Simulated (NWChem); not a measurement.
```
             SMILES         formula  geometry optimised at
-  ----------------  --------------  ---------------------
A          C#CB(F)F          C2HBF2          PBE0/def2-SVP
B  [SiH3][Te][SiH3]         Si2H6Te          PBE0/def2-SVP
C        [CH3][GeH]  CH4Ge, singlet    PBE-D3(BJ)/def2-SVP
D  [F][Bi]([F])[Br]          BiBrF2    PBE-D3(BJ)/def2-SVP
```

### Question
Rank by vertical ionisation energy (ΔSCF), lowest first, as NWChem gives it at CAM-B3LYP/def2-SVP; def2 core potentials past Kr.

### Answer
B (8.46 eV), C (8.84 eV), D (10.94 eV), A (11.54 eV)
